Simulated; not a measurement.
Values are calculated unless marked as measured or tabulated.
Species: Lr III. Configuration: [Xe] 4f14 5d10 5f14 6s1.75 6p6 7s1 6d0.25 (fractional occupations, a model configuration).

Code: a radial shooting solver on a logarithmic mesh with Libxc functionals. Model: Dirac Kohn-Sham, XLYP, spin-unpolarised, spherical densities, point nucleus; open shells are shared between the two j in proportion to 2j + 1.

Energy parts (hartree):
total: -37787.3775
kinetic: 50260.0618
electron-nucleus: -101218.0954
Hartree: 13768.8666
exchange-correlation: -598.2105

Orbitals (lengths in bohr, moments of r in powers of bohr; r(max) is where P^2 peaks; r(90%) holds 90 % of the orbital's charge):
| orbital | occ. | eigenvalue (hartree) | <r> | r(90%) | r(max) |
|---|---|---|---|---|---|
| 1s1/2 | 2 | -5655.195 | 0.01138 | 0.0214 | 0.006450 |
| 2s1/2 | 2 | -1105.224 | 0.04689 | 0.0750 | 0.04031 |
| 2p1/2 | 2 | -1068.524 | 0.03730 | 0.0643 | 0.02769 |
| 2p3/2 | 4 | -816.8457 | 0.04918 | 0.0801 | 0.03820 |
| 3s1/2 | 2 | -288.9885 | 0.1231 | 0.183 | 0.1148 |
| 3p1/2 | 2 | -272.5067 | 0.1149 | 0.175 | 0.1056 |
| 3p3/2 | 4 | -212.8091 | 0.1361 | 0.204 | 0.1261 |
| 3d3/2 | 4 | -188.3178 | 0.1165 | 0.181 | 0.09607 |
| 3d5/2 | 6 | -177.1638 | 0.1225 | 0.189 | 0.1013 |
| 4s1/2 | 2 | -78.69700 | 0.2651 | 0.380 | 0.2545 |
| 4p1/2 | 2 | -71.07294 | 0.2619 | 0.380 | 0.2497 |
| 4p3/2 | 4 | -54.65285 | 0.3018 | 0.435 | 0.2883 |
| 4d3/2 | 4 | -43.05930 | 0.2947 | 0.435 | 0.2746 |
| 4d5/2 | 6 | -40.20790 | 0.3059 | 0.451 | 0.2850 |
| 4f5/2 | 6 | -24.93031 | 0.2873 | 0.440 | 0.2364 |
| 4f7/2 | 8 | -24.12444 | 0.2926 | 0.447 | 0.2409 |
| 5s1/2 | 2 | -18.89724 | 0.5349 | 0.754 | 0.5146 |
| 5p1/2 | 2 | -15.71099 | 0.5497 | 0.781 | 0.5241 |
| 5p3/2 | 4 | -11.34577 | 0.6330 | 0.899 | 0.5998 |
| 5d3/2 | 4 | -6.79671 | 0.6868 | 0.996 | 0.6308 |
| 5d5/2 | 6 | -6.16005 | 0.7146 | 1.04 | 0.6540 |
| 6s1/2 | 1.75 | -3.22990 | 1.171 | 1.66 | 1.071 |
| 6p1/2 | 2 | -2.26052 | 1.296 | 1.87 | 1.155 |
| 6p3/2 | 4 | -1.57035 | 1.569 | 2.28 | 1.375 |
| 5f5/2 | 6 | -1.11286 | 0.9695 | 1.53 | 0.7557 |
| 5f7/2 | 8 | -1.01458 | 1.002 | 1.59 | 0.7722 |
| 7s1/2 | 1 | -0.68600 | 2.974 | 4.26 | 2.653 |
| 6d3/2 | 0.1 | -0.61051 | 2.330 | 3.55 | 1.864 |
| 6d5/2 | 0.15 | -0.57070 | 2.469 | 3.76 | 1.980 |
| 7p1/2 | 0 | -0.49983 | 3.538 | 5.09 | 3.137 |
| 7p3/2 | 0 | -0.41889 | 4.113 | 5.86 | 3.726 |

The highest occupied level is 6d5/2 at -15.529 eV. Summed over all electrons, <r^2> = 57.95 bohr^2, which gives a Langevin (diamagnetic) susceptibility term of -45.9 x 10^-6 cm^3/mol. The density falls to 0.001 e/bohr^3 at r = 4.07 bohr.

Run on one thread of a shared host, so times are rough (Arm Neoverse N1): 0.35 s of CPU time, 0.35 s wall, 15 iterations on 2626 mesh points.
